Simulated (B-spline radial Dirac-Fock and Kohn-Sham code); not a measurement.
Energy-loss ionisation edge N2 (4p1/2) of Ru

System: the free ruthenium atom in the configuration [Kr] 4d7 5s1. Calculated with a radial finite-basis atomic code, using the first Born approximation with generalised oscillator strengths from a Dirac-Hartree-Slater potential (longitudinal and transverse terms; continuum final states only, so no white lines or fine structure). The edge is taken at 53.46 eV (orbital energy of the model).

Generalised oscillator strength df/dE of the whole subshell in 10⁻³ per eV, against momentum transfer:

```tsv
q (1/a₀)	1 eV above	10 eV above	80 eV above	150 eV above
0.0400	12.5	7.76	1.05	0.913
0.0695	12.5	7.80	1.05	0.913
0.121	12.6	7.92	1.06	0.914
0.210	12.8	8.27	1.08	0.918
0.365	13.4	9.23	1.13	0.929
0.634	14.5	11.4	1.37	0.969
1.10	13.7	13.7	2.67	1.15
1.91	6.46	8.50	7.99	2.51
3.33	1.16	1.59	6.20	6.68
5.78	0.0296	0.0505	0.472	0.862
10.0	0.00107	0.00141	0.00449	0.00800
17.5	7.21e-05	0.000110	0.000300	0.000497
30.3	2.98e-06	3.70e-06	8.00e-06	1.23e-05
```

As q goes to zero the values tend to the optical oscillator strength. At 150 eV above the edge the largest value on this grid is at q = 3.33 per a₀; a free electron at rest would take up the loss of 203 eV at q = 3.87 per a₀, where the Bethe ridge forms once the loss is well above the edge energy.
